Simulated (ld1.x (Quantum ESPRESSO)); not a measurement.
## BLYP PAW dataset for B (Z = 5), non-relativistic all-electron reference.

- Element: B
- Generator: ld1.x (Quantum ESPRESSO) 7.5
- Type: PAW
- Functional: BLYP
- Relativity: non-relativistic
- Frozen core: [He]
- Valence charge: 3
- Reference configuration: 2s2 2p1
- Partial waves: 2s (bound): rcut 0.75, rcutus 1.00 bohr; 2s channel at 2 Ry: rcut 0.75, rcutus 1.00 bohr; 2p (bound): rcut 2.60, rcutus 3.30 bohr; 2p channel at 2.05 Ry: rcut 2.60, rcutus 3.30 bohr; 3d channel at 0.1 Ry: rcut 3.20, rcutus 3.55 bohr; 3d channel at 1.95 Ry: rcut 3.20, rcutus 3.55 bohr
- Local potential: all-electron potential smoothed inside 2.00 bohr (lloc = -1)
- Core correction: Bessel-smoothed model core inside 0.75 bohr
- Augmentation charge: BESSEL, radius 0.75 bohr

All-electron outer shells of the reference configuration (BLYP, non-relativistic, ld1.x):

| shell | level (eV) | outermost node (bohr) | outermost maximum (bohr) |
| --- | --- | --- | --- |
| 2s | -9.30 | 0.46 | 1.50 |
| 2p | -3.54 | – | 1.55 |

Problem. Does this generation succeed?

Solution. No. ld1.x (Quantum ESPRESSO) 7.5 stopped with "new_paw_hamiltonian: negative rho": the spherical valence density built from the smooth waves and the augmentation charge turned negative at some radius.

Timing: the calculation behind this lasted 0.13 s of wall time on one thread (processor not recorded).
